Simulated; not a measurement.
A set of 12 reactions (ligand exchange), with CCSD(T)/CBS values in kJ/mol:

```json
{"reaction": "`[SiH3]B[CH2][SnH3]` + `NC(=O)S` → `O=C(S)N[SiH3]` + `B[CH2][SnH3]`", "ΔE": "-64.1"}
{"reaction": "`N[BH][GeH]([OH])[F]` + `O[SiH2]F` → `NBO[SiH2]F` + `[OH][GeH2][F]`", "ΔE": "-108.3"}
{"reaction": "`C[Si](O)(F)[AlH][OH]` + CH₃SH → `C[S][AlH][OH]` + `C[SiH](O)F`", "ΔE": "-128.2"}
{"reaction": "`CC[N]([GeH3])[SiH2]Cl` + `[GeH3][TeH]` → `[GeH3][Te][GeH3]` + `CCN[SiH2]Cl`", "ΔE": "-61.0"}
{"reaction": "`O=C([SiH3])S[SiH3]` + `[NH2][Sc]([OH])[OH]` → `[NH2][Sc]([OH])[O][SiH3]` + `O=CS[SiH3]`", "ΔE": "-124.2"}
{"reaction": "`OB(O)[SiH3]` + `OP[SiH3]` → `OP([SiH3])[SiH3]` + `OBO`", "ΔE": "-55.4"}
{"reaction": "`[Cl][SnH2][SeH]` + NH₃ → `[NH2][SnH2][Cl]` + H₂Se", "ΔE": "79.4"}
{"reaction": "`O=C([SiH3])S[SiH3]` + `O[SiH2][AlH2]` → `[AlH2][SiH2]O[SiH3]` + `O=C([SiH3])S`", "ΔE": "-40.8"}
{"reaction": "`[GeH3][CH]1O[SiH2]O1` + `CO[SiH](O)F` → `CO[SiH](F)[O][GeH3]` + `C1O[SiH2]O1`", "ΔE": "-68.2"}
{"reaction": "`[OH][Ga]([SH])[SiH2]F` + `[OH][GeH3]` → `F[SiH2][O][GeH3]` + `[OH][GaH][SH]`", "ΔE": "-125.1"}
{"reaction": "`[SiH3][SiH2]N[SiH2]Cl` + `N=C1C[SiH2]1` → `[SiH3]/N=C1\\C[SiH2]1` + `[SiH3]N[SiH2]Cl`", "ΔE": "-36.1"}
{"reaction": "`[SnH3][CH2][SnH3]` + NH₃ → `[NH2][SnH3]` + `[CH3][SnH3]`", "ΔE": "1.4"}
```

Computed with an electronic-structure code on PBE0-D4/def2-TZVP structures; ΔE is electronic, products minus reactants. CCSD(T)/CBS is the MP2 limit (def2-TZVPP, def2-QZVPP) plus CCSD(T) − MP2 in def2-TZVPP, frozen cores. This one scheme is used for every species. DFT in def2-TZVPP. B3LYP here is the variant with VWN-RPA as its local correlation; programs differ in this. def2 core potentials past Kr. For Ga, Ge, Sc, Se, Sn, Te outer-core shells are correlated without core-valence functions, which leaves a few kJ/mol of doubt a bond. Scalar relativity is left out up to krypton. Each species was taken in one conformer, which may not be the lowest.

Problem. Give the mean, mean absolute and largest difference (level minus CCSD(T)/CBS, kJ/mol) for: r2SCAN-D4, PBE0-D4, B2PLYP, r2SCAN, PBE0, B3LYP, MP2/def2-TZVPP, SCS-MP2/def2-TZVPP, CCSD/def2-TZVPP, CCSD(T)/def2-TZVPP, SCS-MP2/def2-QZVPP, HF/CBS(def2), MP2/CBS(def2), CCSD/CBS(def2). (Estimate.)

Solution. Computed: 
```csv
level,mean,mean absolute,largest
r2SCAN-D4,-0.2,3.3,-7.8
PBE0-D4,5.2,7.4,15.6
B2PLYP,-4.2,4.8,-9.6
r2SCAN,-0.6,3.3,-8.9
PBE0,3.9,7.3,15.3
B3LYP,-3.0,6.1,-14.8
MP2/def2-TZVPP,-3.9,4.8,-10.2
SCS-MP2/def2-TZVPP,-6.1,7.1,-11.9
CCSD/def2-TZVPP,-2.8,5.0,-8.2
CCSD(T)/def2-TZVPP,-0.8,3.0,-8.5
SCS-MP2/def2-QZVPP,-6.2,6.4,-12.3
HF/CBS(def2),-18.6,19.6,-37.0
MP2/CBS(def2),-3.1,4.8,-10.5
CCSD/CBS(def2),-2.0,2.3,-5.0
```

The largest T1 diagnostic in the set is 0.017, for `O=C([SiH3])S` (customary mark 0.02).

CCSD(T)/CBS is a level of theory with its own doubt, and the functionals carry their triple-zeta basis error, so these figures describe this set and don't rank the functionals.

Wall-clock times of runs on species here (3 to 16 atoms): PBE0-D4/def2-TZVPP single point (46 runs), 0.35 to 9.5 s each on 2 to 4 threads, plus one NVIDIA H100 GPU for 4 of the runs; CCSD(T)/def2-QZVPP single point (7 runs), 3.1 to 29 s each on 2 to 4 threads, plus one NVIDIA H100 GPU for 3 of the runs; PBE0-D4/def2-TZVP relaxation (46 runs), 2.2 s to 3 min each on 2 to 4 threads, plus one NVIDIA H100 GPU for 4 of the runs; PBE0-D4/def2-TZVP vibrational analysis (35 runs), 4.5 s to 6.9 min each on 2 to 4 threads, plus one NVIDIA H100 GPU for 3 of the runs. They ran on various AMD EPYC, Arm Neoverse and Intel Xeon processors (where recorded). Some hosts and some GPUs were shared with other jobs. The program was a development build.
